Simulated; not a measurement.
Program: an electronic-structure code. Geometries: PBE0-D4/def2-TZVP. ΔE: electronic, gas phase. CCSD(T)/CBS is the MP2 limit (def2-TZVPP, def2-QZVPP) plus CCSD(T) − MP2 in def2-TZVPP, frozen cores. This one scheme is used for every species, atoms too. DFT in def2-TZVPP. B3LYP here is the variant with VWN-RPA as its local correlation; programs differ in this. Open shells (•) are unrestricted, without spin–orbit coupling. Spin–orbit coupling would lower the free atoms: a little for Al, C, Cl, Si. One conformer a species, not always the lowest.

`[NH2][Al]([Cl])[CH2][SiH3]` → Al• + C• + Cl• + 7 H• + N• + Si•  (atomization)

| level | ΔE (eV) |
| --- | --- |
| B3LYP | 41.68 |
| HF/def2-TZVPP | 31.41 |
| HF/CBS(def2) | 31.50 |
| CCSD/CBS(def2) | 41.79 |

(1) What does CCSD(T)/CBS give? (Best estimate.)

Largest T1 diagnostic among the species: 0.018.

## Answers

(1) The calculation gave: +42.31 eV. The listed levels differ from it by -0.63, -10.90, -10.81, -0.52 eV.

The D4 term adds +0.46 eV with B3LYP and +0.25 eV with PBE0; it sums over pairs of atoms, weighted by their polarisabilities, and B3LYP, whose exchange is more repulsive, gets the larger term. In def2-TZVPP, CCSD(T) changes the Hartree–Fock value by +9.71 eV (the triples alone add +0.52 eV) and MP2 changes it by +10.11 eV; breaking electron pairs costs correlation energy, which Hartree–Fock lacks. From PBE to PBE0 (25 % exact exchange), in def2-TZVPP and without D4, ΔE moves by −0.33 eV: exact exchange takes away binding that semilocal exchange gives to molecules.

For atomizations the MP2-based limit and the directly extrapolated one differ by several kJ/mol either way, and by 10 to 25 for some Ge, Se and Sn compounds, so smaller differences from it don't rank the levels.

Wall times of runs on species here (12 atoms): PBE0-D4/def2-TZVPP single point, 4.8 s; MP2/def2-QZVPP single point, 36 s; PBE0-D4/def2-TZVP relaxation, 37 s; CCSD(T)/def2-TZVPP single point, 4.2 min. They ran on 4 threads of Arm Neoverse V1. The hosts were shared, so the times are rough. The program was a development build.
